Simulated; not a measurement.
An input meant for (ClGaNH)4 cubane (Ga₄N₄Cl₄H₄) (charge 0, singlet).

```yaml
crystal:
  periodic: [true, true, true]
  atoms:
    - {symbol: Ga, position_ang: [-1.153018, 1.252211, -0.388423]}
    - {symbol: Cl, position_ang: [-2.577010, 2.798669, -0.868550]}
    - {symbol: N, position_ang: [0.789124, 1.513787, -0.020349]}
    - {symbol: Ga, position_ang: [1.265388, -0.019426, -1.202864]}
    - {symbol: Cl, position_ang: [2.828425, -0.043613, -2.688170]}
    - {symbol: N, position_ang: [-0.679169, -0.308430, -1.535671]}
    - {symbol: Ga, position_ang: [-0.807016, -1.548140, 0.020813]}
    - {symbol: Cl, position_ang: [-1.803891, -3.460049, 0.046507]}
    - {symbol: N, position_ang: [-1.237347, 0.019016, 1.176086]}
    - {symbol: Ga, position_ang: [0.694708, 0.315319, 1.570489]}
    - {symbol: Cl, position_ang: [1.552135, 0.705201, 3.510238]}
    - {symbol: N, position_ang: [1.127475, -1.224441, 0.379980]}
    - {symbol: H, position_ang: [1.263304, 2.423370, -0.032570]}
    - {symbol: H, position_ang: [-1.087320, -0.493670, -2.458404]}
    - {symbol: H, position_ang: [-1.980788, 0.030353, 1.882842]}
    - {symbol: H, position_ang: [1.805009, -1.960160, 0.608026]}
basis:
  gaussian: {orbitals: ANO-RCC-VTZP, fitting: {mean_field: def2-universal-jkfit}, nuclear_model: gaussian}
hamiltonian: {xc: {name: r2SCAN0}}
scf: {omitted_lower_state_checks: [starts]}
output: {forces: true}
```

```sh
$ dft run in.yaml --threads 2 --pin off --events-out ev --progress --plain --max-ram 32768MiB --backend cuda --devices 0, --max-vram 18GiB
```

Output, abridged:

```
Error: YAML parse error: error: line 2 column 3: crystal: missing field `lattice` (a structure is typed as `lattice` and `atoms`, a molecule's as `atoms` in Å alone, or read from a run's directory, `checkpoint`)
 --> <input>:2:3
1 | crystal:
2 |   periodic: [true, true, true]
3 |   atoms:
4 |     - {symbol: Ga, position_ang: [-1.153018, 1.252211, -0.388423]}
```

In this input the species is marked periodic without a cell. The input was rejected before any iteration.

Run time: the calculation behind this (16 atoms in its input) lasted 0.05 s of wall time on one NVIDIA H100 GPU, with 2 threads of AMD EPYC 7R13. The host and GPU were shared, so the time is rough. The program was a development build.
